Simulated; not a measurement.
Total energies of Ti(OEt)2(NMe2)2 (C8H22N2O2Ti) from the program at PBE-D4/def2-SVP, gas phase (1 Eh = 27.2114 eV = 2625.5 kJ/mol). The reference geometry is relaxed at r2SCAN-D4/def2-SVP.

Cartesian coordinates in Å:
```
Ti 0.191 -0.195 0.089
O -0.522 1.243 0.908
C -1.663 1.999 1.196
C -2.728 1.870 0.118
H -2.075 1.684 2.177
H -1.364 3.061 1.309
H -3.612 2.479 0.365
H -2.336 2.206 -0.856
H -3.042 0.819 0.009
O 0.958 -1.370 1.234
C 1.534 -1.557 2.494
C 2.219 -0.295 2.994
H 0.755 -1.875 3.216
H 2.264 -2.388 2.434
H 2.663 -0.451 3.991
H 3.021 0.006 2.300
H 1.495 0.533 3.057
N 1.435 0.449 -1.187
C 1.543 1.798 -1.682
C 2.432 -0.454 -1.712
H 2.543 2.235 -1.472
H 0.788 2.443 -1.207
H 1.397 1.848 -2.782
H 2.321 -1.456 -1.267
H 2.349 -0.563 -2.814
H 3.464 -0.104 -1.496
N -1.150 -1.118 -0.895
C -1.979 -2.074 -0.199
C -1.494 -0.964 -2.286
H -3.051 -1.780 -0.201
H -1.659 -2.176 0.851
H -1.920 -3.084 -0.660
H -0.811 -0.252 -2.774
H -1.430 -1.929 -2.835
H -2.532 -0.589 -2.419
```

```csv
state,geometry,energy (Eh)
charge 0 singlet,reference,-1426.21964
charge 1 doublet,reference,-1425.96825
charge -1 doublet,reference,-1426.18428
free Ti atom (triplet),–,-848.99121
free O atom (triplet),–,-74.91467
free C atom (triplet),–,-37.75124
free H atom (doublet),–,-0.49863
free N atom (quartet),–,-54.46658
```

Question: Work out the vertical ionisation energy to the doublet.

Answer: E(charge 1 doublet) − E(charge 0 singlet) = -1425.96825 − (-1426.21964) = 0.25139 Eh = 6.84 eV. For comparison, −ε of the highest occupied level is 4.47 eV at this level, 2.37 eV less.

Question: Work out the vertical electron affinity, to the doublet.

Answer: E(charge 0 singlet) − E(charge -1 doublet) = -1426.21964 − (-1426.18428) = -0.03536 Eh = -0.96 eV; negative, so the extra electron isn't bound. The basis lacks diffuse functions, which makes affinities too small.

Question: Give the fundamental gap IE − EA, the Mulliken electronegativity (IE + EA)/2 and the hardness (IE − EA)/2.

Answer: From the values in Eh: IE − EA = 0.25139 − (-0.03536) = 0.28675 Eh = 7.80 eV; (IE + EA)/2 = 2.94 eV; (IE − EA)/2 = 3.90 eV. The HOMO–LUMO gap of the same run is 3.04 eV, 4.76 eV smaller than the fundamental gap.

Question: What is the binding energy per atom against free atoms?

Answer: Atoms: 1 × (-848.99121) + 2 × (-74.91467) + 8 × (-37.75124) + 22 × (-0.49863) + 2 × (-54.46658) = -1420.73349 Eh. Binding: -1420.73349 − (-1426.21964) = 5.48615 Eh = 149.29 eV, or 4.27 eV for each of 35 atoms (no zero-point energy, no counterpoise term).

At PBE-D4/def2-SVP the highest occupied level of the charge -1 doublet lies above zero (up to 2.91 eV). By energy differences it is unbound by 0.96 eV (vertical, against the charge 0 singlet, at PBE-D4/def2-SVP) and held by the finite basis.

Timing: 3 timed runs behind this (PBE-D4/def2-SVP single point; inputs of 35 atoms) took 6.5 to 17 s of wall time each, on 4 threads of AMD EPYC 7B13. Launch command: `dft run in.yaml --threads 4 --pin off --events-out ev --progress --plain --max-ram 6963MiB`. The hosts were shared, so the times are rough. The program was a development build.
